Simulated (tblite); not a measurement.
C5H8BBrCl2.
Atom-mapped SMILES: `[CH2:1]=[CH:2][CH2:3][C@H:4]([Br:5])[CH2:6][B:7]([Cl:8])[Cl:9]` (hydrogens: H10, H11 on C1; H12 on C2; H13, H14 on C3; H15 on C4; H16, H17 on C6)

Computed with GFN2-xTB (tblite), gas phase: L-BFGS steps from a force-field or distance-geometry start until the largest atomic force falls under 0.01 eV/Å.

Step 19: E = -795.5600 eV
```
atom  x, y, z in Å  |  force x, y, z in eV/Å
C1     -2.3165    0.9477    0.9593   -0.013   0.014   0.003
C2     -2.0528    0.0208    0.0583   -0.033  -0.037   0.024
C3     -0.7050   -0.6204   -0.1036    0.022   0.022  -0.002
C4      0.3023    0.3603   -0.6950    0.071   0.003   0.005
Br5    -0.2820    0.8723   -2.5044   -0.017  -0.016  -0.046
C6      1.7109   -0.2324   -0.7600    0.056  -0.029  -0.021
B7      2.3654   -0.4227    0.6875   -0.036   0.011  -0.021
Cl8     2.8352   -1.9637    1.2773   -0.003   0.022  -0.040
Cl9     2.6023    0.9528    1.6899   -0.018  -0.003   0.024
H10    -3.2880    1.4042    1.0260    0.000   0.025   0.032
H11    -1.5750    1.2879    1.6642    0.000  -0.005   0.023
H12    -2.8191   -0.2933   -0.6341   -0.014  -0.004  -0.054
H13    -0.3103   -0.9399    0.8662   -0.045   0.021   0.031
H14    -0.7809   -1.5010   -0.7453    0.026   0.019   0.016
H15     0.2998    1.2992   -0.1383    0.002  -0.021   0.025
H16     1.6633   -1.1720   -1.3142    0.024  -0.033   0.000
H17     2.3436    0.4445   -1.3437   -0.022   0.013   0.000
```

Step 20: E = -795.5610 eV
```
atom  x, y, z in Å  |  force x, y, z in eV/Å
C1     -2.3150    0.9479    0.9601   -0.021  -0.007  -0.009
C2     -2.0509    0.0208    0.0591   -0.020  -0.010   0.032
C3     -0.7037   -0.6209   -0.1000    0.049   0.020  -0.016
C4      0.3032    0.3596   -0.6942    0.066   0.015  -0.017
Br5    -0.2866    0.8702   -2.5038   -0.010  -0.019  -0.031
C6      1.7124   -0.2336   -0.7636    0.030  -0.006  -0.024
B7      2.3623   -0.4232    0.6848   -0.018   0.005  -0.002
Cl8     2.8355   -1.9630    1.2741    0.000   0.015  -0.035
Cl9     2.5898    0.9518    1.6907   -0.017  -0.006   0.022
H10    -3.2853    1.4067    1.0201   -0.015   0.036   0.043
H11    -1.5776    1.2835    1.6711    0.008  -0.003   0.021
H12    -2.8143   -0.2874   -0.6384   -0.022  -0.010  -0.060
H13    -0.3085   -0.9373    0.8703   -0.043   0.019   0.040
H14    -0.7781   -1.5034   -0.7394    0.023   0.022   0.016
H15     0.3005    1.3003   -0.1383    0.010  -0.054   0.009
H16     1.6629   -1.1739   -1.3179    0.034   0.005   0.007
H17     2.3465    0.4461   -1.3447   -0.054  -0.021   0.004
```

Step 21: E = -795.5619 eV
```
atom  x, y, z in Å  |  force x, y, z in eV/Å
C1     -2.3138    0.9480    0.9609   -0.026  -0.024  -0.013
C2     -2.0496    0.0203    0.0603   -0.002   0.020   0.019
C3     -0.7017   -0.6208   -0.0966    0.050   0.015  -0.017
C4      0.3053    0.3590   -0.6937    0.031   0.015  -0.035
Br5    -0.2912    0.8677   -2.5037    0.000  -0.022  -0.011
C6      1.7144   -0.2349   -0.7673   -0.005   0.015  -0.018
B7      2.3589   -0.4234    0.6820    0.006   0.000   0.019
Cl8     2.8357   -1.9618    1.2700    0.005   0.002  -0.026
Cl9     2.5775    0.9507    1.6918   -0.018  -0.006   0.019
H10    -3.2830    1.4097    1.0155   -0.021   0.039   0.051
H11    -1.5801    1.2792    1.6781    0.006  -0.005   0.009
H12    -2.8101   -0.2819   -0.6436   -0.013  -0.011  -0.047
H13    -0.3079   -0.9342    0.8751   -0.035   0.020   0.040
H14    -0.7749   -1.5053   -0.7334    0.022   0.020   0.013
H15     0.3015    1.3005   -0.1381    0.023  -0.069  -0.006
H16     1.6633   -1.1759   -1.3214    0.042   0.032   0.008
H17     2.3486    0.4474   -1.3457   -0.064  -0.040  -0.005
```

**Question.** Estimate the geometry and energy of step 22. (The exact step hangs on the optimiser's Hessian estimate; all steps are aligned on step 21, rigid shifts and turns removed.)

**Answer.** E = -795.5627 eV, largest force 0.071 eV/Å
```
atom  x, y, z in Å  |  force x, y, z in eV/Å
C1     -2.3133    0.9479    0.9617   -0.026  -0.030  -0.007
C2     -2.0487    0.0199    0.0612    0.012   0.043  -0.009
C3     -0.6992   -0.6203   -0.0939    0.024   0.010  -0.006
C4      0.3078    0.3585   -0.6940   -0.017   0.002  -0.042
Br5    -0.2952    0.8650   -2.5040    0.010  -0.023   0.005
C6      1.7162   -0.2359   -0.7706   -0.034   0.026  -0.003
B7      2.3560   -0.4235    0.6797    0.024  -0.001   0.031
Cl8     2.8359   -1.9605    1.2657    0.011  -0.015  -0.015
Cl9     2.5664    0.9495    1.6931   -0.018  -0.005   0.019
H10    -3.2813    1.4131    1.0126   -0.017   0.031   0.054
H11    -1.5823    1.2751    1.6843   -0.003  -0.012  -0.009
H12    -2.8067   -0.2773   -0.6489    0.009  -0.007  -0.023
H13    -0.3085   -0.9311    0.8801   -0.021   0.025   0.030
H14    -0.7715   -1.5065   -0.7279    0.021   0.014   0.010
H15     0.3030    1.2995   -0.1379    0.034  -0.060  -0.015
H16     1.6647   -1.1771   -1.3242    0.045   0.041   0.004
H17     2.3495    0.4480   -1.3468   -0.052  -0.038  -0.023
```

The energy changes by -0.0008 eV. The first-order estimate −F·Δx gives -0.0011 eV and the mean of the old and new forces, exact on a quadratic surface, -0.0008 eV. The step makes an angle of 74° with the force vector and moves no atom by more than 0.011 Å.

What follows is the cost of the whole relaxation. Time: 1.7 s wall. Hardware: one thread, Arm Neoverse N1 (aarch64), on a shared host.
